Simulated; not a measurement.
A made-up structure of C2H5NSi, singlet:

```csv
atom,x (Å),y (Å),z (Å)
C1,2.4996,0.0455,-0.7467
Si2,0.8727,0.0713,-0.2799
N3,-0.5533,-0.1748,0.2227
C4,-1.9121,-0.0935,0.5913
H5,2.7415,-0.0938,-1.7918
H6,3.2382,0.4926,-0.0951
H7,2.7223,-0.6033,0.0614
H8,-2.5009,-0.8535,0.0667
H9,-2.0327,-0.2782,1.6642
```

It is relaxed with PBE-D4/def2-SVP and then PBE0-D4/def2-TZVP. Atoms count as bonded within 1.22 times the sum of their covalent radii (H–H: 0.88 Å). The end point is not checked to be a true minimum.

Does its bonding change? (Judge from chemistry; the calculation decides.)

By the calculation: No: no bond forms or breaks.

Where it ends: The first stage lowers the energy by 5.58 eV in 16 steps. It ends as C₂H₅NSi ([CH2][N][Si][CH3]):
```json
{"atom": "C1", "x (Å)": "2.2381", "y (Å)": "-0.0234", "z (Å)": "-0.4451"}
{"atom": "Si2", "x (Å)": "0.8004", "y (Å)": "1.2306", "z (Å)": "-0.3502"}
{"atom": "N3", "x (Å)": "-0.3975", "y (Å)": "0.1725", "z (Å)": "0.1320"}
{"atom": "C4", "x (Å)": "-1.4036", "y (Å)": "-0.4758", "z (Å)": "0.4872"}
{"atom": "H5", "x (Å)": "2.0791", "y (Å)": "-0.6945", "z (Å)": "-1.2958"}
{"atom": "H6", "x (Å)": "3.1878", "y (Å)": "0.4939", "z (Å)": "-0.5959"}
{"atom": "H7", "x (Å)": "2.3055", "y (Å)": "-0.6361", "z (Å)": "0.4574"}
{"atom": "H8", "x (Å)": "-2.0664", "y (Å)": "-0.9571", "z (Å)": "-0.2404"}
{"atom": "H9", "x (Å)": "-1.6679", "y (Å)": "-0.5977", "z (Å)": "1.5434"}
```

Labels in which every atom is bracketed show which atoms are joined, not bond orders.

For scale, one of the runs: PBE0-D4/def2-TZVP relaxation, 160 basis functions, launched by `dft run in.yaml --threads 2 --pin off --events-out ev --progress --plain --max-ram 4352MiB`. Hardware: 2 CPU threads of an Arm Neoverse V1, shared host. Wall time about 2.8 min.
